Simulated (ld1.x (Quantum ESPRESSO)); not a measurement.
At TM: all-electron and pseudo phase curves

At, norm-conserving Troullier–Martins (Kleinman–Bylander form), made with ld1.x (Quantum ESPRESSO) 7.5 (revPBE, fully relativistic). Core [Xe] 4f14 5d10, reference 6s2 6p5. Waves: 6s (bound): rc 1.80 bohr; 6p (bound): rc 2.30 bohr; 6d channel at 0.3 Ry: rc 2.35 bohr. Local part: all-electron potential smoothed inside 2.35 bohr (lloc = -1). Core correction: none.

Open shells are filled in proportion to 2j + 1 (rel_dist='average').

The phase is arctan(r·u′/u) with u = r·R(r), unwrapped; energies in Ry, scanned from -3 to 5 Ry. A pole is an energy at which the radial function vanishes at the test radius. The pseudo phase is shifted by a multiple of π to meet the all-electron one at the reference energy, and phase errors are pseudo minus all-electron; the curves can meet again beyond the range given. Levels narrower than the energy grid can be missing from the lists of poles.

Task: For each channel, where are the poles, and over which energies does the pseudopotential scatter like the atom?

Result:

| channel | radius (bohr) | reference energy (Ry) | poles, all-electron | poles, pseudo | unbroken range about the reference energy with phases within 0.05 rad | phase error 1 Ry above the reference energy (rad) |
| --- | --- | --- | --- | --- | --- | --- |
| s | 2.56 | -1.41 | -0.45 | -0.46, 3.32 | below 1.7 | -0.002 |
| p1/2 | 2.56 | -0.65 | 0.87 | 0.82 | below 2.5 | -0.004 |
| p3/2 | 2.56 | -0.43 | 1.66 | 1.47 | below 2.2 | -0.009 |
| d3/2 | 2.56 | 0.30 | 4.20 | 2.55 | -2.6 to 0.8 | -0.198 |
| d5/2 | 2.56 | 0.30 | -2.70, 4.41 | 2.40 | -2.1 to 0.8 | -0.318 |

Phases in the d5/2 channel:

```json
{"E (Ry)": "-3.00", "all-electron": "1.160", "pseudo": "-1.792"}
{"E (Ry)": "-2.52", "all-electron": "-1.704", "pseudo": "-1.808"}
{"E (Ry)": "-2.04", "all-electron": "-1.785", "pseudo": "-1.830"}
{"E (Ry)": "-1.56", "all-electron": "-1.829", "pseudo": "-1.857"}
{"E (Ry)": "-1.08", "all-electron": "-1.875", "pseudo": "-1.895"}
{"E (Ry)": "-0.60", "all-electron": "-1.937", "pseudo": "-1.950"}
{"E (Ry)": "-0.12", "all-electron": "-2.034", "pseudo": "-2.038"}
{"E (Ry)": "0.36", "all-electron": "-2.212", "pseudo": "-2.212"}
{"E (Ry)": "0.84", "all-electron": "-2.617", "pseudo": "-2.672"}
{"E (Ry)": "1.32", "all-electron": "-3.461", "pseudo": "-3.786"}
{"E (Ry)": "1.80", "all-electron": "-4.116", "pseudo": "-4.427"}
{"E (Ry)": "2.28", "all-electron": "-4.391", "pseudo": "-4.672"}
{"E (Ry)": "2.76", "all-electron": "-4.524", "pseudo": "-4.827"}
{"E (Ry)": "3.24", "all-electron": "-4.603", "pseudo": "-4.988"}
{"E (Ry)": "3.72", "all-electron": "-4.656", "pseudo": "-5.253"}
{"E (Ry)": "4.20", "all-electron": "-4.697", "pseudo": "-5.901"}
{"E (Ry)": "4.68", "all-electron": "-4.731", "pseudo": "-6.889"}
```

Run time: the calculation behind this took 3.8 s of wall time on one thread (processor not recorded).
